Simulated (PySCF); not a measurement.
C6H13, doublet, geometry from GFN2-xTB; HF/6-31G, SS(V)PE(dichloromethane) (PySCF).

PySCF was given this input:
```python
from pyscf import gto, scf, solvent

mol = gto.M(
    atom='''
C    -2.75563361   -0.21898969    0.20542183
C    -1.78470281    0.34527672   -0.75607544
C    -0.36692322   -0.06838367   -0.76681974
C     0.47349282    0.72692347    0.26103490
C     1.96526061    0.40486307    0.19445310
C     2.29438146   -1.01782581    0.63118148
H    -2.42652386   -1.19182015    0.56646237
H    -3.74178329   -0.32490772   -0.25096126
H    -2.88681293    0.43458913    1.07815854
H    -2.06981332    1.22805296   -1.30428451
H     0.06774116    0.10007797   -1.75620043
H    -0.29004458   -1.13122865   -0.52743735
H     0.09739959    0.51427061    1.26362887
H     0.33072315    1.79290041    0.06984104
H     2.32416457    0.56410319   -0.82512083
H     2.49755150    1.10473203    0.84409679
H     1.86562776   -1.74600674   -0.05238029
H     1.90471950   -1.20910732    1.62891474
H     3.37179938   -1.16684046    0.65010537
''',
    basis='6-31g',
    spin=1,
    verbose=4,
)

mf = scf.UHF(mol)
mf = mf.PCM()
mf.with_solvent.method = 'SS(V)PE'
mf.with_solvent.eps = 8.93
mf.kernel()
mf.analyze()
```

Output, abridged:

```
PySCF version 2.14.0

[INPUT] verbose = 4
[INPUT] num. atoms = 19
[INPUT] num. electrons = 49
[INPUT] charge = 0
[INPUT] spin (= nelec alpha-beta = 2S) = 1
[INPUT] symmetry False subgroup None
[INPUT] Mole.unit = angstrom
[INPUT] Symbol           X                Y                Z      unit          X                Y                Z       unit  Magmom
[...]
nuclear repulsion = 240.73642120784
number of shells = 56
number of NR pGTOs = 184
number of NR cGTOs = 80
basis = 6-31g
ecp = {}

******** <class 'pyscf.solvent._attach_solvent.PCMUHF'> ********
method = PCMUHF
initial guess = minao
damping factor = 0
level_shift factor = 0
DIIS = <class 'pyscf.scf.diis.CDIIS'>
diis_start_cycle = 1
diis_space = 8
diis_damp = 0
SCF conv_tol = 1e-09
SCF conv_tol_grad = None
SCF max_cycles = 50
direct_scf = True
direct_scf_tol = 1e-13
number electrons alpha = 25  beta = 24
******** <class 'pyscf.solvent.pcm.PCM'> (In testing) ********

WARN: PCM is an experimental feature. It is still in testing.
Features and APIs may be changed in the future.

lebedev_order = 29 (302 grids per sphere)
eps = 8.93
frozen = False
Set gradient conv threshold to 3.16228e-05
PCM E_diel = -0.000396396590961332
Solvent Energy = -0.000396396590961332
init E= -235.666224509857

PCM E_diel = -0.00143189487842808
Solvent Energy = -0.00143189487842808
cycle= 1 E= -234.579783447351  delta_E= 1.09  |g|= 0.251  |ddm|=  2.5
PCM E_diel = -0.00125042547688804
Solvent Energy = -0.00125042547688804
cycle= 2 E= -234.636499135294  delta_E= -0.0567  |g|= 0.0765  |ddm|= 0.422
PCM E_diel = -0.00105556570674895
Solvent Energy = -0.00105556570674895
cycle= 3 E= -234.642598539917  delta_E= -0.0061  |g|= 0.0275  |ddm|= 0.17
PCM E_diel = -0.00103930396131555
Solvent Energy = -0.00103930396131555
cycle= 4 E= -234.643334274143  delta_E= -0.000736  |g|= 0.0116  |ddm|= 0.0457
PCM E_diel = -0.0010122479313428
Solvent Energy = -0.0010122479313428
cycle= 5 E= -234.643579180272  delta_E= -0.000245  |g|= 0.00432  |ddm|= 0.0358
PCM E_diel = -0.00100176416545874
Solvent Energy = -0.00100176416545874
cycle= 6 E= -234.643613231012  delta_E= -3.41e-05  |g|= 0.00174  |ddm|= 0.0124
PCM E_diel = -0.00100260386266677
Solvent Energy = -0.00100260386266677
cycle= 7 E= -234.64361861262  delta_E= -5.38e-06  |g|= 0.000637  |ddm|= 0.00511
PCM E_diel = -0.00100294501907182
Solvent Energy = -0.00100294501907182
cycle= 8 E= -234.6436194706  delta_E= -8.58e-07  |g|= 0.000255  |ddm|= 0.0022
PCM E_diel = -0.00100325651781124
Solvent Energy = -0.00100325651781124
cycle= 9 E= -234.64361961076  delta_E= -1.4e-07  |g|= 0.00011  |ddm|= 0.000901
PCM E_diel = -0.00100330599723034
Solvent Energy = -0.00100330599723034
cycle= 10 E= -234.643619635819  delta_E= -2.51e-08  |g|= 4.66e-05  |ddm|= 0.000361
PCM E_diel = -0.00100327333842155
Solvent Energy = -0.00100327333842155
cycle= 11 E= -234.643619640217  delta_E= -4.4e-09  |g|= 1.53e-05  |ddm|= 0.000167
PCM E_diel = -0.00100325641235762
Solvent Energy = -0.00100325641235762
cycle= 12 E= -234.64361964071  delta_E= -4.93e-10  |g|= 6.52e-06  |ddm|= 5.88e-05
PCM E_diel = -0.00100325412427297
Solvent Energy = -0.00100325412427297
Extra cycle  E= -234.643619640765  delta_E= -5.47e-11  |g|= 4.21e-06  |ddm|= 1.2e-05
converged SCF energy = -234.643619640765  <S^2> = 0.76458894  2S+1 = 2.0145361
**** SCF Summaries ****
Total Energy =                        -234.643619640765053
Nuclear Repulsion Energy =             240.736421207840010
One-electron Energy =                 -792.098175744687978
Two-electron Energy =                  316.719138150207186
Two-electron Coulomb Energy =          352.464715449060407
DFT Exchange-Correlation Energy =      -35.745577298853220
**** MO energy ****
                             alpha | beta                alpha | beta
[...]
To work with the spin densities directly, `use mulliken_meta_spin()` only printing them here.

 ** Mulliken spin pop alpha/beta on meta-lowdin orthogonal AOs **
 ** Mulliken Spin Density (per AO)  **
[...]
spin_pop of  3 C 1s       -0.00000
spin_pop of  3 C 2s        0.01598
spin_pop of  3 C 3s        0.00009
spin_pop of  3 C 2px       0.01193
spin_pop of  3 C 2py       0.01365
spin_pop of  3 C 2pz       0.02317
spin_pop of  3 C 3px       0.00009
spin_pop of  3 C 3py       0.00011
spin_pop of  3 C 3pz       0.00009
spin_pop of  4 C 1s       -0.00000
spin_pop of  4 C 2s        0.00017
spin_pop of  4 C 3s        0.00001
spin_pop of  4 C 2px       0.00404
spin_pop of  4 C 2py      -0.00014
spin_pop of  4 C 2pz      -0.00016
spin_pop of  4 C 3px       0.00004
spin_pop of  4 C 3py       0.00003
spin_pop of  4 C 3pz       0.00001
spin_pop of  5 C 1s        0.00000
spin_pop of  5 C 2s       -0.00006
spin_pop of  5 C 3s        0.00000
spin_pop of  5 C 2px      -0.00005
spin_pop of  5 C 2py      -0.00015
spin_pop of  5 C 2pz      -0.00004
spin_pop of  5 C 3px       0.00001
spin_pop of  5 C 3py       0.00000
spin_pop of  5 C 3pz       0.00000
spin_pop of  6 H 1s        0.01051
spin_pop of  6 H 2s       -0.00003
spin_pop of  7 H 1s        0.02823
spin_pop of  7 H 2s        0.00007
spin_pop of  8 H 1s        0.05741
spin_pop of  8 H 2s        0.00017
spin_pop of  9 H 1s       -0.05806
spin_pop of  9 H 2s        0.00057
spin_pop of  10 H 1s        0.01857
spin_pop of  10 H 2s       -0.00000
spin_pop of  11 H 1s        0.01624
spin_pop of  11 H 2s       -0.00002
spin_pop of  12 H 1s       -0.00478
spin_pop of  12 H 2s        0.00008
spin_pop of  13 H 1s       -0.00497
spin_pop of  13 H 2s        0.00025
spin_pop of  14 H 1s       -0.00006
spin_pop of  14 H 2s        0.00001
spin_pop of  15 H 1s        0.00159
spin_pop of  15 H 2s        0.00002
spin_pop of  16 H 1s       -0.00011
spin_pop of  16 H 2s        0.00001
spin_pop of  17 H 1s       -0.00001
spin_pop of  17 H 2s       -0.00000
spin_pop of  18 H 1s        0.00029
spin_pop of  18 H 2s        0.00000
 ** Mulliken Spin Density (per atom)  **
spin density of  0 C =     -0.10810
spin density of  1 C =      1.07981
spin density of  2 C =     -0.10651
spin density of  3 C =      0.06511
spin density of  4 C =      0.00400
spin density of  5 C =     -0.00029
spin density of  6 H =      0.01048
spin density of  7 H =      0.02830
spin density of  8 H =      0.05758
spin density of  9 H =     -0.05749
spin density of  10 H =      0.01857
spin density of  11 H =      0.01622
spin density of  12 H =     -0.00469
spin density of  13 H =     -0.00473
spin density of  14 H =     -0.00005
spin density of  15 H =      0.00160
spin density of  16 H =     -0.00010
spin density of  17 H =     -0.00001
spin density of  18 H =      0.00029
 ** Mulliken pop alpha/beta on meta-lowdin orthogonal AOs **
 ** Mulliken pop       alpha | beta **
In total            25.00000 | 24.00000
 ** Mulliken atomic charges   ( Nelec_alpha | Nelec_beta ) **
charge of  0C =     -0.29773  (     3.09481      3.20291 )
charge of  1C =     -0.10527  (     3.59254      2.51273 )
charge of  2C =     -0.17292  (     3.03320      3.13971 )
charge of  3C =     -0.16101  (     3.11306      3.04795 )
charge of  4C =     -0.15795  (     3.08097      3.07698 )
charge of  5C =     -0.29496  (     3.14734      3.14762 )
charge of  6H =      0.09904  (     0.45572      0.44524 )
charge of  7H =      0.10265  (     0.46282      0.43453 )
charge of  8H =      0.09761  (     0.47998      0.42241 )
charge of  9H =      0.09144  (     0.42554      0.48303 )
charge of  10H =      0.08894  (     0.46482      0.44625 )
charge of  11H =      0.08901  (     0.46361      0.44739 )
charge of  12H =      0.08286  (     0.45622      0.46092 )
charge of  13H =      0.08439  (     0.45544      0.46017 )
charge of  14H =      0.08448  (     0.45773      0.45778 )
charge of  15H =      0.08622  (     0.45769      0.45609 )
charge of  16H =      0.09492  (     0.45249      0.45259 )
charge of  17H =      0.09257  (     0.45371      0.45372 )
charge of  18H =      0.09571  (     0.45229      0.45200 )
Dipole moment(X, Y, Z, Debye):  0.09304,  0.12749,  0.18824
```
